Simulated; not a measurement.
Reactions of `CB(Cl)CBr`.

Calculated with an electronic-structure code (gas phase, PBE0-D4/def2-TZVP geometries, no zero-point term in ΔE). CCSD(T)/CBS adds triple-zeta CCSD(T) − MP2 to the extrapolated MP2 energy (def2 sets, frozen cores). This one scheme is used for every species, atoms too. DFT in def2-TZVPP. B3LYP here is the variant with VWN-RPA as its local correlation; programs differ in this. Open shells (•) are unrestricted, without spin–orbit coupling. Spin–orbit coupling would lower the free atoms: a little for B, C, Cl; clearly for Br. Bonds to Br are less sure, by a few kJ/mol each and by 10 to 20 or more in all where they break to atoms, as the def2 sets lack core-valence functions. Scalar relativity is left out up to krypton. One conformer a species, not always the lowest. Close contacts that the SMILES don't draw, and that count in the energies: Br···B 2.46 Å in `CBC(Cl)Br`.

```csv
reaction,B3LYP-D4 (kJ/mol),B2PLYP (kJ/mol),r2SCAN-D4 (kJ/mol),CCSD(T)/CBS(def2) (kJ/mol)
`CB(Cl)CBr` + HBr → `BrCBr` + `CBCl`,78,75,82,82
`CB(Cl)CBr` + HCl → `CB(Cl)Cl` + `CBr`,-79,-84,-82,-75
`CB(Cl)CBr` → `CBC(Cl)Br`,161,165,162,163
`CB(Cl)CBr` → B• + Br• + 2 C• + Cl• + 5 H•,3681,3646,3720,3682
`CB(Cl)CBr` + NH₃ → `CB(N)Cl` + `CBr`,-122,-126,-121,-116
`CB(Cl)CBr` → `CCB(Cl)Br`,-72,-76,-78,-78
`CB(Cl)CBr` + `CBN` → `CB(C)Cl` + `NBCBr`,-12,-12,-13,-11
`CB(Cl)CBr` → `C[B]Cl`• + `[CH2]Br`•,425,426,409,448
`CB(Cl)CBr` + `B[SiH2]CN` → `CB(Cl)CN` + `B[SiH2]CBr`,-3,-4,-5,-4
`CB(Cl)CBr` + H₂ → `CB(C)Cl` + HBr,-76,-81,-77,-75
```

Largest T1 diagnostic: 0.014, for B•.

Wall-clock times of runs on species here (2 to 12 atoms): PBE0-D4/def2-TZVPP single point (20 runs), 0.05 to 4.3 s each; r2SCAN-D4/def2-TZVPP single point (20 runs), 0.2 to 7.5 s each; PBE0-D4/def2-TZVP relaxation (20 runs), 0.15 s to 1.7 min each; PBE0-D4/def2-TZVP vibrational analysis (17 runs), 0.15 s to 3.7 min each. They ran on 2 to 4 threads of various AMD EPYC and Arm Neoverse processors (where recorded). Some hosts were shared, and the program was a development build.
